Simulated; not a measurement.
Program: an electronic-structure code.

Input file:

```yaml
crystal:
  periodic: [false, false, false]
  atoms:
    - { symbol: "N", position_ang: [-0.350681, 1.011505, 2.399584] }
    - { symbol: C, position_ang: [0.052213, 0.812799, 1.335755] }
    - { symbol: C, position_ang: [0.507107, 0.526584, 0.001605] }
    - { symbol: Al, position_ang: [-0.471205, -0.987724, -0.837386] }
    - { symbol: H, position_ang: [1.576198, 0.282691, 0.02543] }
    - { symbol: H, position_ang: [0.411214, 1.418379, -0.624979] }
    - { symbol: H, position_ang: [-0.523768, -1.004597, -2.422431] }
    - { symbol: H, position_ang: [-1.108979, -2.116738, 0.066623] }
basis:
  gaussian: { orbitals: def2-mTZVP }
hamiltonian:
  xc: pbe0
  dispersion: d4
neb:
  order_check: false
  images: 5
  f_tol: 0.05
  max_iterations: 8
  max_displacement: 0.02
  optimiser: fire
  final_atoms:
    - { symbol: "N", position_ang: [0.12814417, 0.67640408, 2.54237192] }
    - { symbol: C, position_ang: [0.2392485, 0.68268597, 1.39310107] }
    - { symbol: C, position_ang: [0.35527374, 0.63155212, -0.03951416] }
    - { symbol: Al, position_ang: [-0.43426455, -1.01471002, -0.82768844] }
    - { symbol: H, position_ang: [-0.14452064, 1.50351029, -0.477851] }
    - { symbol: H, position_ang: [1.40677294, 0.707569, -0.33366382] }
    - { symbol: H, position_ang: [0.05048383, -1.3963982, -2.2893462] }
  initial_path: idpp
```

Run as:

```bash
$ dft run input.yaml --threads 2 --pin off --max-ram 3072MiB --backend cpu --events-out ev --progress --plain --runs-dir out
```

**Question.** What happens when this is run?

**Answer.** The program refused the input.

```
Error: invalid value for `neb.final_atoms`: lists 7 atoms but crystal.atoms has 8 — the final endpoint must contain the same atoms in the same order
```

Timing: the PBE0-D4/def2-mTZVP path search behind this (8 atoms in its input) lasted 0.03 s of wall time on 2 threads of Arm Neoverse V1. The host was shared, so the time is rough. The program was a development build.
